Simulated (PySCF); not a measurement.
HOZn, charge +1, quintet, geometry from GFN2-xTB of the parent state (such geometries of metal compounds can be far from the true shape) (a higher spin typed on purpose: for a closed-shell molecule this is an excited state).

The PySCF input:
```python
from pyscf import gto, scf

mol = gto.Mole()
mol.atom = '''
    Zn   -0.27093353   -0.14930649   -0.25641287
    O     0.88638751    0.38915537    0.84414032
    H     1.03690579    1.36595177    0.93926352
'''
mol.basis = 'def2-svp'
mol.charge = 1
mol.spin = 4
mol.verbose = 4
mol.build()

mf = scf.UHF(mol)
mf.kernel()
```

Question: Predict the Mulliken (on the basis functions themselves) charges in atom order from PySCF with HF/def2-SVP.

Answer: Zn1 0.88, O2 0.60, H3 -0.48

Question: Estimate the <S^2> that HF/def2-SVP returns for this input.

Answer: 6.010

Question: Give the number of basis functions at the level HF/def2-SVP.

Answer: 50

These values belong to the state on which the SCF converged, which isn't shown to be the lowest.
